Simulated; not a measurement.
Reactions of C2H6ClNSi, SMILES `CC=N[SiH2]Cl`.

Isolated molecules relaxed with PBE0-D4/def2-TZVP; ΔE leaves out vibrations. CBS: MP2 limit from def2 TZ/QZ plus the TZ coupled-cluster correction, frozen cores. This one scheme is used for every species. Double bonds are as drawn, so ΔE can hold a change between cis and trans. Functionals use def2-TZVPP. For Ge outer-core shells are correlated without core-valence functions, which leaves a few kJ/mol of doubt a bond. Scalar relativity is left out up to krypton. One conformer a species, not always the lowest.

```
                                                           reaction  CCSD(T)/CBS(def2) (eV)
 `C/C=N\[SiH2]Cl` + `C[NH][GeH3]` → `C[N](C)[GeH3]` + `C=N[SiH2]Cl`                    0.47
                      `C/C=N\[SiH2]Cl` + PH₃ → `P[SiH2]Cl` + `CC=N`                    0.28
                  `C/C=N\[SiH2]Cl` + `NCF` → `FCN[SiH2]Cl` + `CC=N`                       ?
                  `C/C=N\[SiH2]Cl` + CH₃NH₂ → `CN[SiH2]Cl` + `CC=N`                       ?
`C/C=N\[SiH2]Cl` + `N[Si](O)(O)F` → `O[Si](O)(F)N[SiH2]Cl` + `CC=N`                   -0.24
      `C/C=N\[SiH2]Cl` + `BN[SiH3]` → `BN([SiH3])[SiH2]Cl` + `CC=N`                   -0.08
    `C/C=N\[SiH2]Cl` + `NC[SiH2]Cl` → `CNC[SiH2]Cl` + `C=N[SiH2]Cl`                    0.55
```

**Question.** Fill in the missing values. (Best estimate.)

**Answer.** The calculation gave: `C/C=N\[SiH2]Cl` + `NCF` → `FCN[SiH2]Cl` + `CC=N`: -0.07 eV; `C/C=N\[SiH2]Cl` + CH₃NH₂ → `CN[SiH2]Cl` + `CC=N`: -0.21 eV.

Largest T1 diagnostic: 0.013, for PH₃.

Wall times of runs on species here (4 to 13 atoms): PBE0-D4/def2-TZVPP single point (17 runs), 0.65 to 4.3 s each on 2 to 4 threads, plus one NVIDIA H100 GPU for one of the runs; PBE0-D4/def2-TZVP vibrational analysis (14 runs), 8.5 s to 3.4 min each on 2 to 4 threads. They ran on various AMD EPYC, Arm Neoverse and Intel Xeon processors (where recorded). Some hosts and some GPUs were shared with other jobs. The program was a development build.
